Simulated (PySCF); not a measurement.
Geometry:
```json
{"atom": "F1", "x (Å)": "-1.034", "y (Å)": "-2.210", "z (Å)": "-1.123"}
{"atom": "C2", "x (Å)": "-0.044", "y (Å)": "-1.287", "z (Å)": "-1.074"}
{"atom": "F3", "x (Å)": "1.116", "y (Å)": "-1.917", "z (Å)": "-1.371"}
{"atom": "C4", "x (Å)": "0.035", "y (Å)": "-0.710", "z (Å)": "0.324"}
{"atom": "C5", "x (Å)": "-1.242", "y (Å)": "0.045", "z (Å)": "0.709"}
{"atom": "O6", "x (Å)": "-0.953", "y (Å)": "1.432", "z (Å)": "0.572"}
{"atom": "C7", "x (Å)": "0.308", "y (Å)": "1.619", "z (Å)": "0.073"}
{"atom": "F8", "x (Å)": "0.263", "y (Å)": "1.724", "z (Å)": "-1.309"}
{"atom": "C9", "x (Å)": "1.099", "y (Å)": "0.381", "z (Å)": "0.447"}
{"atom": "H10", "x (Å)": "-0.236", "y (Å)": "-0.526", "z (Å)": "-1.847"}
{"atom": "H11", "x (Å)": "0.228", "y (Å)": "-1.561", "z (Å)": "0.995"}
{"atom": "H12", "x (Å)": "-1.530", "y (Å)": "-0.147", "z (Å)": "1.755"}
{"atom": "H13", "x (Å)": "-2.097", "y (Å)": "-0.226", "z (Å)": "0.069"}
{"atom": "H14", "x (Å)": "0.705", "y (Å)": "2.576", "z (Å)": "0.445"}
{"atom": "H15", "x (Å)": "1.438", "y (Å)": "0.469", "z (Å)": "1.490"}
{"atom": "H16", "x (Å)": "1.976", "y (Å)": "0.221", "z (Å)": "-0.193"}
```

Geometry: PBE0-D3(BJ)/def2-SVP; GIAO shifts from PySCF 2.14, gas phase, non-relativistic, averaged over equivalent atoms.

At wB97X-D/pcSseg-1 (188 basis functions, 33 s wall time on 1 thread of an Arm Neoverse V1, shared host):
```
atoms  δ (ppm)
   F8   -121.3
   F1   -130.7
   F3   -132.8
   C2    120.4
   C7    113.6
   C5     70.2
   C4     43.2
   C9     36.4
   O6    100.9
  H10     5.85
  H14     5.64
  H13     4.14
  H12     3.98
  H11     2.17
  H16     2.14
  H15     1.68
```

Chemical shifts δ = σref − σ; $^{19}$F (187.16 ppm) vs CFCl3; $^{13}$C (184.54 ppm) and $^{1}$H (31.38 ppm) vs TMS; H2O for $^{17}$O (333.19 ppm), all at this level.

**Question.** What do these become at PBE0/pcSseg-1?

**Answer.** 
| atoms | δ at PBE0/pcSseg-1 | change |
| --- | --- | --- |
| F8 | -125.5 | -4.2 |
| F1 | -136.4 | -5.7 |
| F3 | -138.9 | -6.1 |
| C2 | 120.3 | -0.1 |
| C7 | 113.7 | +0.1 |
| C5 | 70.2 | +0.0 |
| C4 | 43.2 | +0.0 |
| C9 | 36.2 | -0.2 |
| O6 | 106.9 | +6.0 |
| H10 | 5.86 | +0.01 |
| H14 | 5.70 | +0.06 |
| H13 | 4.18 | +0.04 |
| H12 | 4.01 | +0.03 |
| H11 | 2.18 | +0.01 |
| H16 | 2.16 | +0.02 |
| H15 | 1.70 | +0.02 |

δ = σ(ref) − σ, references computed at the same level: $^{19}$F (σ = 177.25 ppm) vs CFCl3; TMS for $^{13}$C (σ = 184.41 ppm), $^{1}$H (σ = 31.27 ppm); H2O for $^{17}$O (σ = 334.56 ppm).

The largest change is at F3 (fluorine of a CF2 group). Cost: 188 basis functions, 34 s wall time on 1 thread of an Arm Neoverse V1, shared host. The order of the carbon signals is the same at both levels.

Unscaled 19F shifts against computed CFCl3 carry errors that often reach 10 to 50 ppm. Experimental scales use liquid or dissolved standards, which lie at an offset from isolated H2O (liquid H2O: subtract about 36 ppm).
